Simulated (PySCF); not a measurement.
Compound: Ga(AsMe3)Et3, C9H24AsGa.
Structure used (PBE0-D3(BJ)/def2-SVP), in Å, numbered top down from 1:
```xyz
35
C9H24AsGa angstrom
Ga     0.0016    0.0179   -1.3020
As    -0.0027   -0.0257    1.3156
C      1.4787    0.8635    2.2069
C     -1.5279    0.8009    2.1934
C      0.0302   -1.7697    2.1744
H      1.3936    0.7779    3.2998
H      1.4844    1.9239    1.9186
H      2.4211    0.4080    1.8719
H     -1.5978    1.8500    1.8738
H     -2.4442    0.2814    1.8798
H     -1.4307    0.7527    3.2877
H     -0.8379   -2.3518    1.8355
H      0.9430   -2.3007    1.8712
H      0.0062   -1.6723    3.2695
C      1.9831   -0.0487   -1.6034
C      2.6692   -1.3070   -1.0821
H      2.4484    0.8523   -1.1655
H      2.1494    0.0421   -2.6923
H      3.7536   -1.3296   -1.2903
H      2.5600   -1.4136    0.0123
H      2.2379   -2.2200   -1.5243
C     -0.9294    1.7732   -1.5770
C     -0.1986    2.9860   -1.0112
H     -1.9524    1.7130   -1.1648
H     -1.0660    1.8964   -2.6669
H     -0.7163    3.9407   -1.2127
H     -0.0789    2.9218    0.0855
H      0.8184    3.0795   -1.4259
C     -1.0594   -1.6512   -1.6321
C     -2.4793   -1.6262   -1.0762
H     -0.5069   -2.5228   -1.2381
H     -1.0923   -1.8029   -2.7265
H     -3.0534   -2.5418   -1.3041
H     -2.4912   -1.5168    0.0233
H     -3.0586   -0.7771   -1.4748
```

Method: PBE0-D3(BJ)/def2-SVP geometry optimisation, gas phase in PySCF.

Take the most abundant isotopes and a rigid rotor. The values belong to one conformer.

Question: Give the principal moments of inertia and the rotational constants in GHz.

Answer: Ia = 751.90, Ib = 1018.83, Ic = 1020.78 u·Å²; 505379 MHz·u·Å²/I gives 672.1, 496.0 and 495.1 MHz, that is A = 0.6721, B = 0.4960, C = 0.4951 GHz.

Question: Classify the top.

Answer: A prolate symmetric top, as the point group C3 requires two equal moments; the computed ones differ by 0.19 % because the geometry is symmetric only within the optimiser's tolerance: κ = (2 × 496.0 − 672.1 − 495.1)/(672.1 − 495.1) = -0.99.

Question: Where do the R-branch lines fall?

Answer: The dipole of 4.18 D lies along the symmetry axis, so ΔK = 0 and J+1 ← J falls at 2B(J+1) for every K: 0.99 GHz, 1.98 GHz, 2.97 GHz, 3.96 GHz, 4.96 GHz for J = 0 to 4.

Whether it is a minimum is left open (no frequencies). Constants of a rigid frame at the computed geometry: no zero-point averaging, no centrifugal distortion.

Time: 30 min wall, 59 min CPU; peak memory 3.0 GiB. Hardware: an Intel Xeon at 2.50 GHz with 2 threads, shared host with 64 logical CPUs at a one-minute load of 55. This is the geometry optimisation.
